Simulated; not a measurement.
A geometry optimisation was started from the structure below. Al(Me)2(OSiH3) (intended: SMILES [CH3][Al]([CH3])[O][SiH3]), positions of Al1 and O10 exchanged.

```xyz
14

Al    -0.1701    -0.9024    -0.6195
C      1.6251     1.6532    -0.2889
H      2.5975     1.1914    -0.0882
H      1.6183     2.6149     0.2287
H      1.6019     1.8581    -1.3635
C     -1.1352     0.7880     1.8153
H     -1.7838    -0.0814     1.9620
H     -1.7877     1.6523     1.6696
H     -0.6061     0.9642     2.7545
O      0.1071     0.4968     0.2841
Si    -0.4588    -2.2816    -1.4277
H     -1.6743    -2.8746    -0.8628
H      0.7053    -3.1478    -1.2270
H     -0.6391    -1.9310    -2.8366
```
Charge 0, spin multiplicity 1.

Q: What does the optimisation end at, by PBE0/def2-TZVP, restricted?

A: After 31 energy evaluations the energy has fallen by 1491.4 kJ/mol and it rearranges, SMILES C[O][Al]([CH3])[SiH3]. Against the start: Newly counted as bonds: Al1–C2 (3.14 → 1.95 Å), C6–O10 (1.99 → 1.40 Å). The end point (C1, close to Cs): minimum.

Final geometry:
```xyz
14

Al     0.4256     0.2866    -0.2011
C      1.9228     1.3287    -0.8773
H      2.8539     0.7541    -0.8378
H      2.0651     2.2467    -0.3021
H      1.7708     1.6038    -1.9261
C     -1.5024     0.5235     1.9066
H     -1.9312    -0.4340     1.5839
H     -2.2921     1.2809     1.8586
H     -1.1998     0.4226     2.9544
O     -0.4129     0.9146     1.1269
Si    -0.3103    -1.8657    -1.1508
H     -1.5097    -2.4374    -0.4732
H      0.7700    -2.8926    -1.0637
H     -0.6496    -1.7316    -2.5983
```

Another start of this set ends 186.2 kJ/mol lower at this level (the intended structure, SMILES [CH3][Al]([CH3])[O][SiH3]; C1). Bonds are judged by distance (1.2 times the sum of covalent radii, 1.32 for bridging hydrogen, 1.5 where pieces are held stiffly; atoms across a flat four-ring of two O, N, S or halogen bridges, and doubly bridged s-block atoms, are not joined).
